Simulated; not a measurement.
Consider the substitution at a C–C bond: `CCCCC(C)(C)C` + `C[N](C)[Hf]([OH])([Cl])[N](C)C` → `CC[O][Hf]([Cl])([N](C)C)[N](C)C` + `CCC(C)(C)C`.

Program: an electronic-structure code. Geometries: PBE0-D4/def2-TZVP. ΔE: electronic, gas phase. CBS: MP2 limit from def2 TZ/QZ plus the TZ coupled-cluster correction, frozen cores. DFT in def2-TZVPP. HSE06 is defined as in plane-wave codes. def2 core potentials past Kr. For Hf outer-core shells are correlated without core-valence functions, which leaves a few kJ/mol of doubt a bond. Each species was taken in one conformer, which may not be the lowest.

`CCCCC(C)(C)C`:

```xyz
26

C    -3.192    1.734    0.488
C    -1.828    1.345    1.032
C    -1.016    0.507    0.058
C     0.346    0.125    0.615
C     1.254   -0.725   -0.285
C     0.597   -2.065   -0.607
C     2.556   -0.982    0.470
C     1.574    0.011   -1.584
H    -3.790    0.848    0.255
H    -3.097    2.317   -0.432
H    -3.755    2.336    1.205
H    -1.950    0.791    1.970
H    -1.262    2.249    1.289
H    -0.898    1.067   -0.877
H    -1.587   -0.394   -0.195
H     0.200   -0.415    1.559
H     0.889    1.043    0.876
H     1.278   -2.699   -1.183
H     0.334   -2.603    0.308
H    -0.313   -1.939   -1.198
H     3.243   -1.588   -0.128
H     3.061   -0.043    0.714
H     2.368   -1.514    1.407
H     0.680    0.169   -2.191
H     2.021    0.989   -1.380
H     2.285   -0.562   -2.186
```

`C[N](C)[Hf]([OH])([Cl])[N](C)C`:

```xyz
22

C     0.751    1.690   -2.250
N     0.722    0.933   -1.020
C     1.978    0.965   -0.318
Hf   -1.040    0.027   -0.599
O    -1.502   -1.277   -1.948
Cl   -2.691    1.751   -0.384
N    -0.771   -0.935    1.152
C    -0.821   -2.337    1.479
C    -0.538   -0.092    2.303
H    -0.221    1.658   -2.759
H     1.501    1.302   -2.954
H     0.975    2.751   -2.070
H     2.266    1.993   -0.051
H     2.793    0.547   -0.927
H     1.919    0.382    0.603
H    -1.398   -1.638   -2.824
H     0.127   -2.682    1.918
H    -1.012   -2.932    0.583
H    -1.616   -2.554    2.206
H     0.428   -0.312    2.780
H    -1.324   -0.211    3.061
H    -0.526    0.969    2.020
```

`CC[O][Hf]([Cl])([N](C)C)[N](C)C`:

Z-matrix (Å, degrees):
```
Hf
Cl 1 2.400
N 1 2.019 2 111.7
C 1 2.941 2 94.2 3 20.4
N 1 2.030 2 108.0 3 116.2
C 1 3.171 2 117.8 3 97.4
O 1 1.919 2 112.3 3 -121.4
C 1 3.164 2 122.2 3 -19.0
C 1 2.963 2 93.4 3 138.2
H 4 1.098 1 72.7 2 48.0
H 4 1.100 1 125.9 2 146.9
H 4 1.099 1 124.3 2 -50.9
H 6 1.100 1 123.8 2 -8.1
H 6 1.092 1 82.0 2 -114.4
H 6 1.100 1 122.6 2 139.7
C 7 1.395 1 161.0 2 -107.2
H 8 1.092 1 82.1 2 -119.0
H 8 1.099 1 122.1 2 -12.8
H 8 1.100 1 123.9 2 134.7
H 9 1.098 1 73.2 2 52.3
H 9 1.100 1 124.3 2 152.0
H 9 1.099 1 125.8 2 -46.2
C 16 1.513 7 112.0 1 -2.7
H 16 1.097 7 108.9 1 119.4
H 16 1.097 7 108.7 1 -124.4
H 23 1.093 16 110.5 7 -178.5
H 23 1.093 16 110.6 7 -58.4
H 23 1.093 16 110.8 7 61.7
```

`CCC(C)(C)C`:

```xyz
20

C     0.303   -2.086    0.453
C     0.098   -0.678    0.986
C    -0.063    0.433   -0.063
C    -1.284    0.175   -0.941
C     1.183    0.534   -0.939
C    -0.256    1.754    0.677
H     1.207   -2.164   -0.156
H     0.406   -2.795    1.277
H    -0.540   -2.418   -0.157
H    -0.789   -0.665    1.631
H     0.943   -0.413    1.632
H    -1.173   -0.736   -1.533
H    -2.190    0.075   -0.335
H    -1.439    1.003   -1.639
H     1.337   -0.371   -1.531
H     2.078    0.696   -0.331
H     1.096    1.372   -1.636
H     0.604    1.977    1.315
H    -0.377    2.584   -0.025
H    -1.145    1.722    1.314
```

```tsv
level	ΔE (kJ/mol)
HSE06-D4	29.9
r2SCAN	28.8
MP2/def2-QZVPP	36.1
MP2/CBS(def2)	38.4
```

**Question.** What does CCSD(T)/CBS give? (An estimate is asked.)

**Answer.** The calculation gave: +33.6 kJ/mol. The listed levels differ from it by -3.7, -4.8, 2.5, 4.8 kJ/mol.

Largest T1 diagnostic among the species: 0.014.

In def2-TZVPP, CCSD(T) changes the Hartree–Fock value by +3.3 kJ/mol (the triples alone add −1.1 kJ/mol) and MP2 changes it by +8.1 kJ/mol. From PBE to PBE0 (25 % exact exchange), in def2-TZVPP and without D4, ΔE moves by +3.3 kJ/mol.

CCSD(T)/CBS has its own doubt, a few kJ/mol and more with outer-core shells, so smaller differences from it don't rank the levels.

Wall times of runs on species here (20 to 28 atoms): HSE06-D4/def2-TZVPP single point, 2.2 s on one NVIDIA H100 GPU, with 6 threads; PBE0-D4/def2-TZVPP single point (4 runs), 1.9 to 3.7 s each on one NVIDIA H100 GPU, with 2 to 11 threads; MP2/def2-QZVPP single point (4 runs), 4.4 to 7 s each on one NVIDIA H100 GPU, with 2 to 11 threads; CCSD(T)/def2-TZVPP single point (4 runs), 11 s to 1.7 min each on one NVIDIA H100 GPU, with 2 to 11 threads; PBE0-D4/def2-TZVP relaxation (4 runs), 6 s to 2.3 min each on one NVIDIA H100 GPU, with 2 to 11 threads. The processor was AMD EPYC 7R13 (where recorded). Some hosts and some GPUs were shared with other jobs. The program was a development build.
